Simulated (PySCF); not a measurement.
Calculated NMR data

- structure optimised with GFN2-xTB
- shieldings: GIAO PBE0/pcSseg-1
- program: PySCF 2.14.0 with density-fitted response routines
- fast rotation and ring inversion assumed for equivalent nuclei, gas phase, one conformer, non-relativistic Hamiltonian

δ = σ(ref) − σ, references computed at the same level: ¹H and ¹³C against TMS. Splittings of carbon signals by F and P are missing where no couplings were computed. Where no couplings were computed, multiplicities follow the n + 1 count of equivalent neighbours, and m marks all less simple cases (inequivalent or close neighbours, rings, F or P nearby). Shifts are as computed. Against solution values, carbons near 30 ppm lie about +3 ppm off and those near 130 ppm about +5 ppm. Of 1211 compounds with measured shifts, 218 miss one by over three times the rms of a fit or turn the order of signals round; such compounds aren't used in these exercises.

**1.** `CC(C)(C)c1ccccc1`, C$_{10}$H$_{14}$. ¹H NMR (500 MHz, computed): δ 7.66 (m, 2H), 7.63 (m, 2H), 7.50 (m, 1H), 1.34 (s, 9H). ¹³C{¹H} NMR (computed): δ 156.4 (C), 133.7 (CH), 131.1 (CH), 130.7 (CH), 36.5 (C), 33.3 (CH3).

**2.** SMILES P[Si@@H](C)C#C[SiH3], C$_{3}$H$_{9}$PSi$_{2}$. ¹H NMR (500 MHz, computed): δ 5.08 (m, 1H), 4.24 (s, 3H), 1.40 (m, 2H), 0.44 (m, 3H). ¹³C{¹H} NMR (computed): δ 121.7 (C), 114.5 (C), 1.6 (CH3).

Of two timed runs behind this (PBE0/pcSseg-1 NMR shielding; inputs of 15 to 24 atoms), the shorter took 22 s of wall time and the longer 1.7 min, on one thread (processor not recorded).
